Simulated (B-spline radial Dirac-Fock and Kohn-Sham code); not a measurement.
# The M4-N45N45 Auger spectrum of Fm³⁺

System: the Fm³⁺ ion, configuration [Rn] 5f11.

Input of the calculation (task.json; shells as n, l, electrons):

```json
{"items": [{
  "Z": 100,
  "q": 3,
  "cfg": [[1, 0, 2], [2, 0, 2], [2, 1, 6], [3, 0, 2], [3, 1, 6], [3, 2, 10], [4, 0, 2], [4, 1, 6], [4, 2, 10], [4, 3, 14], [5, 0, 2], [5, 1, 6], [5, 2, 10], [5, 3, 11], [6, 0, 2], [6, 1, 6]],
  "A": 257,
  "rrms": 5.8852,
  "do": ["binding", "quiet", "double"]
}]}
```

Launch: `python xray_run.py task.json out`

These are calculated numbers from a radial atomic solver; the model is Dirac-Fock (average of configuration) total-energy differences with a finite nucleus, the Breit interaction including its frequency dependence, and self-energy and vacuum-polarisation corrections. The two-hole levels come from diagonalising the Coulomb interaction among the jj configurations; intensities are independent-particle Coulomb rates. Kinetic energies are from the vacuum level. The model has no electron correlation. Open outer shells are spectators and are not coupled to the holes.

```
kinetic energy (eV)  J  leading jj holes (weight)  leading LS term (weight)  intensity (%)
             2521.6  0                N4N4 (1.00)                ³P0 (0.53)            8.4
             2534.9  2                N4N4 (1.00)                ³F2 (0.63)           25.7
             2596.1  4                N4N5 (1.00)                ¹G4 (0.84)           28.7
             2597.0  1                N4N5 (1.00)                ³P1 (1.00)            8.9
             2599.3  2                N4N5 (1.00)                ³P2 (0.51)           13.2
             2604.6  3                N4N5 (1.00)                ³F3 (1.00)           14.3
             2654.0  0                N5N5 (1.00)                ¹S0 (0.53)            0.1
             2665.3  2                N5N5 (1.00)                ¹D2 (0.49)            0.4
             2670.0  4                N5N5 (1.00)                ³F4 (0.84)            0.1
```

The strongest line, by its leading LS label ¹G4, lies at 2596.1 eV. The mean weight of the leading component is 1.00 in jj and 0.71 in LS coupling, so jj labels describe these levels better.
